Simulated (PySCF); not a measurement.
Structure problem from calculated spectra and properties.

Formula: C3H7NO2Si.

- NMR, other nuclei: isotropic shieldings of nuclei other than C and H, by class: 135 (1 N), -154 (1 O), 265 (1 O), 344 (1 Si) ppm [GIAO PBE0/pcSseg-1]
- UV, first state: lowest singlet excitation: 4.39 eV (283 nm, f = 0.003) [TDDFT PBE0/def2-SVPD]
- 13C NMR: chemical shifts (computed TMS as zero) by class: 180.8 (1 C), 71.2 (1 C), 23.3 (1 C) ppm [GIAO PBE0/pcSseg-1]
- Rotational structure: rotational constants A, B, C: 4.728, 1.449, 1.297 GHz [GFN2-xTB]
- Triplet: lowest triplet excitation (Tamm–Dancoff): 3.76 eV [TDA PBE0/def2-SVPD]
- Polarisability: 73.6 au [PBE0/def2-SVPD]
- Dipole: 3.23 D [PBE0/def2-SVPD]

The electronic properties come from PySCF, for the isolated species, density fitting. Levels stand in brackets. Isolated species at its GFN2-xTB geometry (one conformer only). NMR values are class means; diastereotopic atoms form classes of their own.

Question: What is the compound? Reason from the data.

Answer: Numbering: `[NH2:1][C:2](=[O:3])[Si@H:4]1[CH2:5][CH2:6][O:7]1`. Its formula, C3H7NO2Si, gives 2 degrees of unsaturation: 1 ring and 1 π bond in the structure found. 3 carbons fall into 3 classes; from least to most shielded: carbonyl carbon [C2] (180.8 ppm), ring sp3 carbon bound to oxygen [C6] (71.2 ppm), ring sp3 carbon bound to silicon [C5] (23.3 ppm). The other shieldings belong to: 135 ppm, nitrogen bound to a carbonyl carbon [N1]; -154 ppm, carbonyl oxygen [O3]; 265 ppm, silyl ether oxygen [O7]; 344 ppm, oxygen-bound silicon [Si4]. S1 is mainly HOMO→LUMO (weight 0.94); the largest Löwdin shares of the orbital it empties are 0.54 on the carbonyl oxygen, 0.15 on the carbonyl carbon, 0.09 on the oxygen-bound silicon and 0.07 on the silyl ether oxygen, of the orbital it fills 0.25 on the carbonyl carbon, 0.23 on the oxygen-bound silicon, 0.17 on the carbonyl oxygen and 0.10 on the nitrogen bound to a carbonyl carbon. The optimised geometry has point group C1 and is an asymmetric top. Structure: `NC(=O)[Si@H]1CCO1`. Computed isomers that give other values at the same levels: `C=N[SiH2]OC(C)=O` (rotational constant A: 6.311 GHz; this holds for the one conformer computed); `C=NC(=C)O[SiH2]O` (13C chemical shifts (computed TMS as zero) by class: 169.1 (1 C), 153.9 (1 C), 80.4 (1 C) ppm); `CC(=O)O/C=N/[SiH3]` (13C chemical shifts (computed TMS as zero) by class: 170.2 (1 C), 151.2 (1 C), 25.0 (1 C) ppm). The assignments are read from this structure; whether some other isomer fits the data as well wasn't checked. The mirror image fits equally.

Shape of the structure used: `[NH2:1][C:2](=[O:3])[Si@H:4]1[CH2:5][CH2:6][O:7]1`: N1–C2–Si4–C5 -73°, H–N1–C2–O3 4°, H–N1–C2–O3 172°.

Cost: 5 timed runs behind this (inputs of 14 atoms) took 21 to 92 s of wall time each (median 29 s), on one thread of various Arm Neoverse and Intel Xeon processors. For example: PBE0/pcSseg-1 NMR shielding (3 runs), 21 to 65 s each; TDDFT PBE0/def2-SVPD, 92 s. Each time covers all that its run computed. The hosts were shared with other jobs.
